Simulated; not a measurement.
Consider the hydrogenolysis of a C–C bond: `BC(C=O)[SiH2]Cl` + H₂ → `BC[SiH2]Cl` + `C=O`.

Isolated molecules relaxed with PBE0-D4/def2-TZVP; ΔE leaves out vibrations. CBS: MP2 limit from def2 TZ/QZ plus the TZ coupled-cluster correction, frozen cores. This one scheme is used for every species. DFT in def2-TZVPP. B3LYP here is the variant with VWN-RPA as its local correlation; programs differ in this. Each species was taken in one conformer, which may not be the lowest.

```csv
level,ΔE (kJ/mol),difference from CCSD(T)/CBS
PBE-D4,-17.8,9.1
PBE0-D4,-23.7,3.2
B3LYP-D4,-25.7,1.2
ωB97X-V,-26.8,0.1
ωB97M-V,-26.3,0.6
B2PLYP,-33.1,-6.2
PBE,-26.4,0.5
B3LYP,-39.5,-12.6
HF/def2-TZVPP,-54.6,-27.7
MP2/def2-TZVPP,-21.0,5.9
SCS-MP2/def2-TZVPP,-29.1,-2.2
CCSD/def2-TZVPP,-34.4,-7.5
CCSD(T)/def2-TZVPP,-27.7,-0.8
SCS-MP2/def2-QZVPP,-29.0,-2.1
HF/CBS(def2),-55.1,-28.2
CCSD/CBS(def2),-33.7,-6.8
CCSD(T)/CBS,-26.9,0
```

Largest T1 diagnostic among the species: 0.015.

From PBE to PBE0 (25 % exact exchange), in def2-TZVPP and without D4, ΔE moves by −4.9 kJ/mol. In def2-TZVPP, CCSD(T) changes the Hartree–Fock value by +26.9 kJ/mol (the triples alone add +6.8 kJ/mol) and MP2 changes it by +33.6 kJ/mol.

CCSD(T)/CBS has its own doubt, a few kJ/mol and more with outer-core shells, so smaller differences from it don't rank the levels.

Wall-clock times of runs on species here (2 to 12 atoms): B97M-V/def2-TZVPP single point (3 runs), 0.15 to 16 s each on 2 threads; CCSD(T)/def2-TZVPP single point (4 runs), 0.1 s to 6.5 min each on 2 to 4 threads. The processor was Arm Neoverse V1 (where recorded). Some hosts were shared, so the times are rough. The program was a development build.
